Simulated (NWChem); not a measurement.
# CH$_{6}$AsBO; SMILES CB(O)[AsH2]

```xyz
10

B      0.0939    -1.0446     0.0013
As     0.0709     1.0176     0.1118
H     -0.8889     1.1847    -1.0558
H      1.3105     1.2389    -0.7500
C     -1.2499    -1.8544     0.0151
H     -2.0106    -1.4100     0.6756
H     -1.0921    -2.9062     0.2985
H     -1.6804    -1.8426    -1.0021
O      1.2590    -1.7343    -0.0118
H      2.0461    -1.1827    -0.0612
```
Atoms are numbered in this order, from 1.

Level: PBE0/def2-SVP (NWChem), optimised geometry, unscaled harmonic frequencies. 

```
frequency (cm⁻¹)  IR intensity (km/mol)
----------------  ---------------------
67                                  0.9
115                                 0.7
209                                 2.9
284                                 5.1
357                                 3.1
489                                10.9
564                                69.8
655                                14.1
665                                35.6
840                                 0.6
868                                 1.7
944                                78.8
995                                32.9
1155                              290.1
1300                               89.8
1382                              147.5
1428                               12.6
1442                               32.4
2208                               98.9
2242                               79.2
3049                                0.4
3136                                4.3
3166                                8.3
3903                               69.6
```

```
Property                                                                            Value
-----------------------------------------------------------------------  ----------------
zero-point energy                                                           45.0 kcal/mol
thermal correction to the enthalpy at 298.15 K (with zero-point energy)     49.7 kcal/mol
heat capacity Cv                                                         21.8 cal/(mol K)
entropy at 298.15 K and 1 atm (symmetry number 1)                        81.4 cal/(mol K)
dipole moment                                                                      0.93 D
```

Rigid rotor and harmonic oscillator; modes under 100 cm⁻¹ make the entropy uncertain.
